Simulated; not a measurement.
The numbers below are computed, except where a source is named.
The gold ion Au+, configuration [Xe] 4f14 5d10.

Level of theory: non-relativistic Kohn-Sham, Tao-Mo meta-GGA, spin-polarised, spherical densities, point nucleus; meta-GGA in the generalised Kohn-Sham scheme; relativity is left out, which matters for an element this heavy (a radial shooting solver on a logarithmic mesh with Libxc functionals).

Energy parts (Ry):
total: -35734.2038
kinetic: 35725.7200
electron-nucleus: -85077.4019
Hartree: 14297.3612
exchange-correlation: -679.8831

Orbitals (lengths in bohr, moments of r in powers of bohr; r(90%) holds 90 % of the orbital's charge):
orbital  occ.  eigenvalue (Ry)      <r^2>      <r>  r(90%)
1s          2        -5374.169  0.0004904  0.01916  0.0340
2s          2        -897.1489   0.007632  0.08070   0.124
2p          6        -862.0678   0.005635  0.06823   0.110
3s          2        -210.4371    0.04723   0.2036   0.297
3p          6        -193.9924    0.04352   0.1941   0.289
3d         10        -163.5514    0.03354   0.1695   0.262
4s          2        -44.89855     0.2263   0.4484   0.641
4p          6        -37.80431     0.2324   0.4527   0.655
4d         10        -24.83109     0.2449   0.4608   0.686
4f         14         -7.47432     0.2858   0.4868   0.778
5s          2         -6.79585      1.193    1.031    1.48
5p          6         -4.56966      1.425    1.123    1.63
5d         10         -1.15376      2.829    1.543    2.41
6s          0         -0.74923      10.37    3.024    4.46
6p          0         -0.42329      17.41    3.896    5.85

The highest occupied level is 5d at -15.698 eV. The density falls to 0.001 e/bohr^3 at r = 3.71 bohr. The electron density at the nucleus is 3.539e+05 e/bohr^3. Summed over all electrons, <r^2> = 48.27 bohr^2, which gives a Langevin (diamagnetic) susceptibility term of -38.2 x 10^-6 cm^3/mol. For comparison, the ionisation energy in NIST's Atomic Spectra Database is 20.20 eV (measured). In exact Kohn-Sham theory the highest level is minus the ionisation energy, but local and semilocal functionals leave it too shallow, through self-interaction and a potential that decays too fast; potentials with the right tail come closer. Virial ratio -V/T = 2.00024.

Timing: the run behind this needed 0.25 s (wall time) on one thread of Intel Xeon Platinum 8375C. The host was shared, so the time is rough.
